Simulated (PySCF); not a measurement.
Field gradients from PBE0/pcSseg-1 densities (PySCF, non-relativistic) at GFN2-xTB geometries, isolated species, one conformer each; χzz is the principal value of largest magnitude, with Q(35Cl) = −0.0817 b, Q(14N) = 0.02044 b. Where η is near 1, a small change in the tensor can flip the sign of χzz. GFN2-xTB bond lengths can be off by several hundredths of an ångström, more for odd bonds, and the gradients follow them. With a basis this small, the couplings can be 20 % off.

Question: Rank these 35Cl sites by the size of the quadrupole coupling, smallest first.
A. The vinyl chlorine of `C/C(=C/Cl)[C@@H]([SiH3])C(F)(F)F`
B. The vinyl chlorine of `C/C=C(\Cl)C[SiH2]C(F)(F)F`
C. The alkyl chlorine of `CC[C@]([SiH3])(Cl)C(F)=C(F)F`
D. The silicon-bound chlorine of `CS[Si]([SiH3])([SiH3])S[SiH2]Cl`

Answer: D (40.53 MHz), B (68.65 MHz), A (71.94 MHz), C (75.82 MHz).

Question: Rank these 14N sites by the size of the quadrupole coupling, smallest first.
A. N7 (pyrrole-type nitrogen) in `[CH3:1][c:2]1[c:3]([F:4])[cH:5][n:6][n:7]1[SiH2:8][F:9]`
B. The nitrogen bridging silicon atoms of `C#CC[C@@](C)(C#C)N([SiH3])[SiH3]`
C. The secondary amine nitrogen of `CN[C@@H](C)[SiH2]C`
D. The nitrogen bridging silicon atoms of `C=C(C)C1=C[Si@H](N[SiH3])C=C1`

Answer: A (2.780 MHz), D (3.549 MHz), B (4.370 MHz), C (6.115 MHz).

All sites together:

| nucleus | site | Vzz (au) | η | χzz (MHz) |
| --- | --- | --- | --- | --- |
| 35Cl | the vinyl chlorine of C/C(=C/Cl)[C@@H]([SiH3])C(F)(F)F | 3.747 | 0.11 | -71.94 |
| 35Cl | the silicon-bound chlorine of CS[Si]([SiH3])([SiH3])S[SiH2]Cl | 2.111 | 0.14 | -40.53 |
| 35Cl | the vinyl chlorine of C/C=C(\Cl)C[SiH2]C(F)(F)F | 3.576 | 0.12 | -68.65 |
| 35Cl | the alkyl chlorine of CC[C@]([SiH3])(Cl)C(F)=C(F)F | 3.949 | 0.03 | -75.82 |
| 14N | the nitrogen bridging silicon atoms of C=C(C)C1=C[Si@H](N[SiH3])C=C1 | -0.739 | 0.42 | -3.549 |
| 14N | N7 (pyrrole-type nitrogen) in [CH3:1][c:2]1[c:3]([F:4])[cH:5][n:6][n:7]1[SiH2:8][F:9] | 0.579 | 0.97 | 2.780 |
| 14N | the nitrogen bridging silicon atoms of C#CC[C@@](C)(C#C)N([SiH3])[SiH3] | -0.910 | 0.62 | -4.370 |
| 14N | the secondary amine nitrogen of CN[C@@H](C)[SiH2]C | -1.273 | 0.12 | -6.115 |

Timing: 8 timed runs behind this (PBE0/pcSseg-1 NMR shielding; inputs of 15 to 23 atoms) took 44 s to 2.9 min of wall time each (median 99 s), on one thread of Arm Neoverse N1. The hosts were shared with other jobs, which can slow a run.
